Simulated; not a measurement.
Species: titanyl phthalocyanine, charge 0, multiplicity 1, gas phase. Level: PBE-D3(BJ)/def2-SVP. The multiplicity was assumed; other spin states weren't computed. The geometry has C4v symmetry (within 0.05 Å) and had no frequency check at the DFT level, so a distortion to lower symmetry isn't ruled out. 1 Ha = 27.2114 eV.

```csv
state (all at the geometry of the parent),total energy (Ha)
"parent, N electrons",-2588.55381
N − 1 electrons,-2588.31536
N + 1 electrons,-2588.63358
```

The Kohn–Sham HOMO–LUMO gap of the parent is 1.41 eV, and the atom farthest from the centroid lies 7.6 Å from it.

Work out the vertical ionisation energy, the vertical electron affinity and the fundamental gap. Read what the fundamental gap exceeds the Kohn–Sham gap by as a charging energy e²/C, and give C and the radius of a conducting sphere of that capacitance.

IE = E(N − 1) − E(N) = 0.23845 Ha = 6.49 eV. EA = E(N) − E(N + 1) = 0.07977 Ha = 2.17 eV. Both are measured against an electron at rest far away. Fundamental gap IE − EA = 4.32 eV. The basis has no diffuse functions, which puts the anion too high, so the affinity is too small and the gap too large. Charging energy U = 4.32 − 1.41 = 2.91 eV. C = e²/U = 0.1602 aF·eV / 2.91 eV = 0.055 aF. A sphere has C = 4πε₀R, so R = 14.40 eV·Å / U = 4.9 Å, against 7.6 Å to the farthest nucleus. The reading is a model: it holds as far as a semilocal functional adds the electron as a classical charge, and a dielectric around the species lowers U.
